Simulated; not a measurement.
All-electron atom: Rn44+ in [Kr] 4d6.

Method: non-relativistic Kohn-Sham, TPSS, spin-polarised, spherical densities, point nucleus; open shells are filled with parallel spins first (spin-orbit coupling, left out, can overturn this in heavy ions); meta-GGA in the generalised Kohn-Sham scheme; relativity is left out, which matters for an element this heavy; computed with a radial shooting solver on a logarithmic mesh with Libxc functionals.

Energy parts (hartree):
| part | energy |
|---|---|
| total | -20603.5932 |
| kinetic | 20601.1608 |
| electron-nucleus | -45527.6396 |
| Hartree | 4630.3959 |
| exchange-correlation | -307.5104 |

Orbitals (lengths in bohr, moments of r in powers of bohr; r(90%) holds 90 % of the orbital's charge):
1s up: occ. 1; eigenvalue (hartree) -3283.712; <r^4> 4.301e-07; r(90%) 0.0312; <r^2> 0.0004133
1s down: occ. 1; eigenvalue (hartree) -3283.712; <r^4> 4.301e-07; r(90%) 0.0312; <r^2> 0.0004133
2s up: occ. 1; eigenvalue (hartree) -622.3985; <r^4> 0.00006803; r(90%) 0.113; <r^2> 0.006379
2s down: occ. 1; eigenvalue (hartree) -622.1868; <r^4> 0.00006803; r(90%) 0.113; <r^2> 0.006378
2p up: occ. 3; eigenvalue (hartree) -603.0367; <r^4> 0.00004240; r(90%) 0.100; <r^2> 0.004696
2p down: occ. 3; eigenvalue (hartree) -602.8797; <r^4> 0.00004238; r(90%) 0.100; <r^2> 0.004695
3s up: occ. 1; eigenvalue (hartree) -206.5898; <r^4> 0.002118; r(90%) 0.265; <r^2> 0.03795
3s down: occ. 1; eigenvalue (hartree) -206.5170; <r^4> 0.002109; r(90%) 0.265; <r^2> 0.03788
3p up: occ. 3; eigenvalue (hartree) -197.5551; <r^4> 0.001843; r(90%) 0.257; <r^2> 0.03469
3p down: occ. 3; eigenvalue (hartree) -197.4686; <r^4> 0.001836; r(90%) 0.257; <r^2> 0.03464
3d up: occ. 5; eigenvalue (hartree) -180.9605; <r^4> 0.001182; r(90%) 0.231; <r^2> 0.02636
3d down: occ. 5; eigenvalue (hartree) -180.7929; <r^4> 0.001180; r(90%) 0.231; <r^2> 0.02635
4s up: occ. 1; eigenvalue (hartree) -95.14579; <r^4> 0.03004; r(90%) 0.511; <r^2> 0.1476
4s down: occ. 1; eigenvalue (hartree) -94.68988; <r^4> 0.03022; r(90%) 0.512; <r^2> 0.1481
4p up: occ. 3; eigenvalue (hartree) -91.03886; <r^4> 0.02963; r(90%) 0.511; <r^2> 0.1455
4p down: occ. 3; eigenvalue (hartree) -90.57519; <r^4> 0.02983; r(90%) 0.511; <r^2> 0.1459
4d up: occ. 5; eigenvalue (hartree) -83.70697; <r^4> 0.02742; r(90%) 0.504; <r^2> 0.1373
4d down: occ. 1; eigenvalue (hartree) -83.22935; <r^4> 0.02763; r(90%) 0.505; <r^2> 0.1378

The highest occupied level is 4d down at -2264.8 eV. Virial ratio -V/T = 2.00012. Spin moment in Bohr magnetons: 4. The electron density at the nucleus is 4.584e+05 e/bohr^3. Summed over all electrons, <r^2> = 2.584 bohr^2, which gives a Langevin (diamagnetic) susceptibility term of -2.05 x 10^-6 cm^3/mol. The density falls to 0.001 e/bohr^3 at r = 0.96 bohr. The spin density at the nucleus is -5.63 e/bohr^3 (1s -0.08, 2s -9.26, 3s -6.55, 4s 10.26). For comparison, the ionisation energy in NIST's Atomic Spectra Database is 2293 eV (theoretical). In exact Kohn-Sham theory the highest level is minus the ionisation energy, but local and semilocal functionals leave it too shallow, through self-interaction and a potential that decays too fast; potentials with the right tail come closer.

Timing: the run behind this needed 0.18 s on one thread (processor not recorded).
